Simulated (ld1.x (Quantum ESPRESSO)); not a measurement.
Building the ultrasoft potential for Ag (Z = 47) (LDA (PZ), non-relativistic).

Ag (Z = 47), ultrasoft, made with ld1.x (Quantum ESPRESSO) 7.5 (LDA (PZ), non-relativistic). Core [Ar] 3d10 4s2, reference 4p6 4d10 5s0 5p1. Waves: 5s (bound, empty): rcut 2.70, rcutus 3.10 bohr; 5s channel at 0.35 Ry: rcut 2.70, rcutus 3.10 bohr; 4p (bound): rcut 1.35, rcutus 1.60 bohr; 5p (bound): rcut 1.35, rcutus 1.60 bohr; 4d (bound): rcut 0.30, rcutus 0.40 bohr; 4d channel at 1.15 Ry: rcut 0.30, rcutus 0.40 bohr. Local part: all-electron potential smoothed inside 1.75 bohr (lloc = -1). Core correction: none. Augmentation charge: PSQ, inside the norm-conserving radii.

Question: Is a potential produced?

Answer: No. ld1.x (Quantum ESPRESSO) 7.5 stopped with "chargeps: negative rho": the pseudo-density turned negative during the self-consistent test, most likely because a state had been found with a wrong node count and its wave set to zero before. The 4d radius of 0.40 bohr lies inside the outermost node of the all-electron wave at 0.43 bohr. Before that it printed "Warning: n=3, l=2 expected 0 nodes, found 1".

The calculation behind this lasted 0.69 s of wall time on one thread (processor not recorded).
